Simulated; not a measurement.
A set of 12 reactions (ligand exchange), with CCSD(T)/CBS values in kJ/mol:

```json
{"reaction": "`[SiH3][SiH]1BC1` + HI → `I[SiH]1BC1` + SiH₄", "ΔE": "-87.0"}
{"reaction": "`B[SiH2][SbH][CH3]` + NH₃ → `B[SiH2]N` + `[CH3][SbH2]`", "ΔE": "45.8"}
{"reaction": "`O[SiH]1CN1` + H₂S → `S[SiH]1CN1` + H₂O", "ΔE": "37.8"}
{"reaction": "`O[SiH2][GaH][SiH3]` + NH₃ → `[NH2][GaH][SiH2]O` + SiH₄", "ΔE": "-40.1"}
{"reaction": "`[F][Hf]([F])([Cl])[Cl]` + H₂S → `[F][Hf]([F])([SH])[Cl]` + HCl", "ΔE": "67.6"}
{"reaction": "`N[SiH]([SiH3])[SeH]` + HCl → `N[SiH]([SiH3])Cl` + H₂Se", "ΔE": "-41.3"}
{"reaction": "`N[SiH]([SiH3])[SeH]` + `CCB(O)O` → `CCB(O)O[SiH3]` + `N[SiH2][SeH]`", "ΔE": "-92.0"}
{"reaction": "`B[Si](O)(O)F` + HCl → `B[Si](O)(F)Cl` + H₂O", "ΔE": "3.3"}
{"reaction": "`B[SiH]1BS1` + `BNCC=C` → `BN(B)CC=C` + `B1[SiH2]S1`", "ΔE": "-102.4"}
{"reaction": "`C=[C](F)[GeH2][CH3]` + HI → `[CH3][GeH2][I]` + `C=CF`", "ΔE": "-105.8"}
{"reaction": "`[F][Zr]([SH])([Cl])[Cl]` + HCl → `[SH][Zr]([Cl])([Cl])[Cl]` + H–F", "ΔE": "9.3"}
{"reaction": "`CCB(F)S` + H₂S → `CCB(S)S` + H–F", "ΔE": "56.0"}
```

Isolated molecules relaxed with PBE0-D4/def2-TZVP; ΔE leaves out vibrations. CCSD(T)/CBS is the MP2 limit (def2-TZVPP, def2-QZVPP) plus CCSD(T) − MP2 in def2-TZVPP, frozen cores. This one scheme is used for every species. Functionals use def2-TZVPP. B3LYP here is the variant with VWN-RPA as its local correlation; programs differ in this. Elements past krypton have def2 core potentials. For Ga, Ge, Hf, I, Sb, Se, Zr outer-core shells are correlated without core-valence functions, which leaves a few kJ/mol of doubt a bond. Scalar relativity is left out up to krypton. Each species was taken in one conformer, which may not be the lowest. Close contacts that the SMILES don't draw, and that count in the energies: H···B 1.38 Å in `B[SiH2][SbH][CH3]`.

Problem. Give the mean, mean absolute and largest difference (level minus CCSD(T)/CBS, kJ/mol) for: PBE-D4, r2SCAN-D4, B3LYP-D4, ωB97X-V, ωB97M-V, PBE, r2SCAN, B3LYP, CCSD/def2-TZVPP, HF/def2-QZVPP, MP2/def2-QZVPP, SCS-MP2/def2-QZVPP, MP2/CBS(def2), CCSD/CBS(def2). (Estimate.)

Solution. Computed: 
```csv
level,mean,mean absolute,largest
PBE-D4,8.2,11.8,33.4
r2SCAN-D4,4.6,5.4,12.0
B3LYP-D4,1.9,4.8,-12.8
ωB97X-V,2.2,6.5,-19.3
ωB97M-V,1.3,5.0,12.5
PBE,8.7,11.2,25.6
r2SCAN,4.7,5.7,12.1
B3LYP,2.7,9.1,-25.6
CCSD/def2-TZVPP,1.0,6.9,-26.4
HF/def2-QZVPP,-7.6,23.7,-104.7
MP2/def2-QZVPP,-3.9,6.0,12.3
SCS-MP2/def2-QZVPP,-4.1,5.9,-15.0
MP2/CBS(def2),-4.5,7.5,16.8
CCSD/CBS(def2),-0.7,3.5,-16.3
```

The largest T1 diagnostic in the set is 0.020, for `B[SiH]1BS1` (customary mark 0.02).

CCSD(T)/CBS is a level of theory with its own doubt, and the functionals carry their triple-zeta basis error, so these figures describe this set and don't rank the functionals.

Wall times of runs on species here (2 to 15 atoms): PBE-D4/def2-TZVPP single point (37 runs), 0.2 to 23 s each on 2 to 4 threads, plus one NVIDIA H100 GPU for one of the runs; CCSD(T)/def2-QZVPP single point (8 runs), 0.75 to 12 s each on 2 threads; wB97M-V/def2-TZVPP single point (37 runs), 0.55 to 44 s each on 2 to 4 threads, plus one NVIDIA H100 GPU for one of the runs; PBE0-D4/def2-TZVP vibrational analysis (33 runs), 0.8 s to 4.5 min each on 2 to 4 threads, plus one NVIDIA H100 GPU for one of the runs. They ran on various AMD EPYC, Arm Neoverse and Intel Xeon processors (where recorded). Some hosts and some GPUs were shared, so the times are rough. The program was a development build.
